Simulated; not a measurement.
Born–Oppenheimer molecular dynamics of C2H9AlClN (14 atoms, charge 0, multiplicity 1). It starts at the highest image of a converged band. Of that band: Neighbouring images differ by up to 1.5 eV, so the band resolves the path poorly. A vibrational analysis at the climbing image gives 2 clearly imaginary modes (622i, 96i cm⁻¹): a point of higher order, so a lower path passes nearby.

Level of theory: UKS B3LYP-D4/def2-SVP.

- ensemble: NVE (velocity Verlet)
- time step: 0.5 fs
- steps asked: 200
- starting velocities drawn for: 300 K
- seed: 2452

First frame:

```xyz
14
Properties=species:S:1:pos:R:3
Al 0.259 -0.251 0.070
Cl 1.774 1.821 0.138
C 0.297 -0.811 -1.796
N 0.602 -1.342 1.434
H 0.354 1.668 0.391
C -1.166 1.151 0.567
H 1.191 -1.415 -2.026
H 0.295 0.050 -2.485
H -0.585 -1.430 -2.034
H 1.197 -2.162 1.361
H 0.445 -1.130 2.414
H -1.937 0.353 0.589
H -1.515 1.876 -0.185
H -1.209 1.621 1.563
```

Question: What does the run give?

Answer: The run went to its last step.

```json
{"steps done": "200", "time covered": "100 fs", "mean temperature over the second half": "1122 K", "spread of the potential energy over the second half": "16.6 meV per atom", "mean potential energy of the second half above the start": "-91.0 meV per atom"}
```

The conserved energy stayed within 0.32 meV per atom of its start (net change 0.13 meV per atom), so the integration is sound. The kinetic energy rose, since the run started high on the potential surface and went downhill. It ends in pieces (CH4 + CH5AlClN), so much of that is their flight and rotation, not heat. A run of 0.1 ps of so small a system gives no equilibrium averages. The orbitals stay closed-shell, which can raise the energy where a bond breaks towards radicals; this wasn't checked here.

Question: What happens to the structure?

Answer: Between its relaxed ends the band would form Al1–C6, Cl2–H5 and break Al1–Cl2, H5–C6. These pairs go: Al1–C6 2.06 → 5.01 Å, Cl2–H5 1.45 → 5.92 Å, Al1–Cl2 2.57 → 2.13 Å, H5–C6 1.62 → 1.05 Å. In the last frame they stand as before the step (other bonds may differ from the relaxed reactants and products). It ends as CH4 + CH5AlClN. Pairs count as bonded within 1.25 times the sum of covalent radii (0.12 Å more for H–H). The details hang on the random start.

Question: How do temperature and energy run in time?

Answer: 
| time (fs) | T (K) | potential energy less start (eV) | conserved less start (meV/atom) |
| --- | --- | --- | --- |
| 0.0 | 300 | 0.000 | 0.00 |
| 8.0 | 164 | 0.214 | 0.20 |
| 16.0 | 248 | 0.083 | 0.13 |
| 24.0 | 503 | -0.312 | 0.25 |
| 32.0 | 1044 | -1.155 | -0.09 |
| 40.0 | 1062 | -1.179 | 0.19 |
| 48.0 | 1163 | -1.339 | -0.03 |
| 56.0 | 1204 | -1.399 | 0.20 |
| 64.0 | 1370 | -1.660 | -0.04 |
| 72.0 | 1171 | -1.348 | 0.20 |
| 80.0 | 1119 | -1.270 | 0.00 |
| 88.0 | 925 | -0.966 | 0.21 |
| 96.0 | 1008 | -1.100 | -0.10 |

Run time: 17 min on 4 threads of Arm Neoverse N1, with other jobs on the host, peak memory 0.42 GiB.
